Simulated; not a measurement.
Ds24+, configuration [Xe] 4f14 5d10 5f(5/2: 6, 7/2: 1) 6s1 (not the ground configuration). All-electron calculation, Dirac Kohn-Sham, PBE, spin-unpolarised, spherical densities, finite nucleus; Fermi nuclear charge, rms radius 6.05 fm (estimated from 0.836 A^(1/3) + 0.57 fm). Program: a radial shooting solver on a logarithmic mesh with Libxc functionals.

Radial electron density D(r) = 4 pi r^2 rho(r):

r (bohr),D(r) (e/bohr)
0.001188,78.06
0.001362,88.77
0.00156,100.3
0.001802,113.3
0.002064,126.1
0.002365,139.2
0.002709,152.1
0.003104,164.4
0.003556,175.4
0.004107,185.2
0.004705,191.9
0.00539,195.7
0.006176,196.1
0.007075,193.3
0.008106,187.6
0.009287,180.2
0.01073,172.1
0.01229,166.4
0.01408,164.5
0.01613,168.1
0.01848,177.4
0.02117,191.0
0.02445,206.8
0.02801,218.2
0.03209,222.1
0.03677,216.6
0.04212,204.0
0.04826,190.4
0.05574,183.8
0.06386,190.0
0.07316,205.9
0.08382,221.2
0.09603,223.4
0.11,207.0
0.1271,177.8
0.1456,156.6
0.1668,154.0
0.1911,165.7
0.2189,173.6
0.2508,161.4
0.2873,129.7
0.3318,92.99
0.3802,72.01
0.4356,66.45
0.499,66.13
0.5717,60.66
0.655,47.67
0.7564,30.58
0.8667,16.77
0.9929,7.638
1.138,2.834
1.303,0.8265
1.493,0.1797
1.724,0.02425
1.976,0.002378
2.263,0.0001436

D(r) has 5 maxima, at r = 0.00589, 0.0318, 0.0915, 0.219, 0.472 bohr, and minima at 0.0139, 0.0557, 0.159, 0.450 bohr, inside which lie 2.23, 10.57, 30.37, 64.48 electrons.

Run time: the run behind this took 0.14 s of wall time on one thread (processor not recorded).
